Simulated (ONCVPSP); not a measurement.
## polonium (Po): ONCV pseudisation with PBE, fully relativistic reference atom.

Po (Z = 84), optimised norm-conserving Vanderbilt (ONCV), made with ONCVPSP 4.0.1 (PBE, fully relativistic). Core [Kr] 4d10 4f14, reference 5s2 5p6 5d10 6s2 6p4. Waves: 5s+6s: rc 1.35 bohr, ncon 4, nbas 8, qcut 8.4 1/bohr, 2 projectors; 5p+6p: rc 1.70 bohr, ncon 4, nbas 8, qcut 7.8 1/bohr, 2 projectors; 5d: rc 1.40 bohr, ncon 4, nbas 8, qcut 12.5 1/bohr, 3 projectors, debl 3.1 Ha; f scattering state at 0.4 Ha: rc 1.65 bohr, ncon 4, nbas 7, qcut 7.2 1/bohr, 2 projectors, debl 1 Ha. Local part: polynomial inside 0.95 bohr (lpopt 4, dvloc0 1 Ha). Core correction: Teter function, fcfact 2.75, rcfact 1.4.

Open shells are filled in proportion to 2j + 1.

All-electron outer shells of the reference configuration (PBE, scalar-relativistic, ld1.x):

```csv
shell,level (eV),outermost node (bohr),outermost maximum (bohr)
4d,-458.93,0.18,0.38
4f,-173.13,–,0.34
5s,-171.91,0.43,0.76
5p,-106.19,0.47,0.83
5d,-33.23,0.50,0.99
6s,-16.91,0.96,1.79
6p,-5.62,1.11,2.30
```

Problem. Estimate the cutoffs (Ha) at which the residual kinetic energy of the hardest occupied pseudo-wave falls to 1 and 0.1 mHa per electron.

Solution. 30 Ha and 46 Ha.

Problem. Does the potential have ghost states?

Solution. Ghosts flagged at negative energy: f7/2 at -337.9 eV; GHOST(+) flagged for s at 247.9 eV, f5/2 at 494.1 eV. A true bound ghost makes a file unfit for plane-wave use.

Problem. Tests: 5s2 5p6 5d10 6s2 6p3; 5s2 5p6 5d10 6s2 6p2; 5s2 5p6 5d10 6s2 6p1; 5s2 5p6 5d10 6s2 6p3.5. Which has the largest error in its energy relative to the reference configuration, and how large is it?

Solution. 5s2 5p6 5d10 6s2 6p1, with -1.6 meV (all-electron minus pseudo) on +52.33 eV.

Cost: the ONCVPSP run behind this took 15 s (wall time) on one thread (processor not recorded).
